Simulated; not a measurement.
Task: All-electron atom: the einsteinium ion Es3+ in [Rn] 5f10. All-electron calculation, scalar-relativistic Kohn-Sham, PBE, spin-polarised, spherical densities, finite nucleus; open shells are filled with parallel spins first (spin-orbit coupling, left out, can overturn this in heavy ions); Fermi nuclear charge, rms radius 5.85 fm (estimated from 0.836 A^(1/3) + 0.57 fm). Program: a radial shooting solver on a logarithmic mesh with Libxc functionals. Some entries of the table are withheld. Estimate them.

orbital,occ.,eigenvalue (eV),r(max) (bohr)
1s down,1,-139017.4,0.007065
1s up,1,-139017.4,0.007065
2s up,1,-26778.30,0.04297
2s down,1,-26778.28,0.04297
2p up,3,-21633.31,0.03757
2p down,3,-21633.29,0.03757
3s up,1,-6939.153,0.1223
3s down,1,-6938.588,0.1223
3p up,3,-5534.588,0.1269
3p down,3,-5533.986,0.1269
3d up,5,-4449.444,0.1042
3d down,5,-4448.969,0.1042
4s up,1,-1862.887,0.2713
4s down,1,-1862.531,0.2713
4p up,3,-1405.345,0.2936
4p down,3,-1405.053,0.2936
4d up,5,-992.0491,0.2960
4d down,5,-991.7205,0.2961
4f up,7,-571.5109,0.2536
4f down,7,-570.9768,0.2536
5s up,1,-449.6734,0.5534
5s down,1,-447.9792,0.5529
5p up,3,-303.6318,0.6190
5p down,3,-301.4667,0.6183
5d up,5,(1),0.6907
5d down,5,(2),0.6895
6s up,1,-87.8540,1.157
6s down,1,-85.6927,1.160
6p up,3,-52.9451,1.396
6p down,3,-51.4230,1.405
5f up,7,-34.9531,(3)
5f down,3,-32.5354,(4)

Result: 
(1) 5d up eigenvalue (eV): -162.9646
(2) 5d down eigenvalue (eV): -160.4529
(3) 5f up r(max) (bohr): 0.8412
(4) 5f down r(max) (bohr): 0.8407

Time and hardware: the run behind this took 0.34 s of wall time on one thread (processor not recorded).
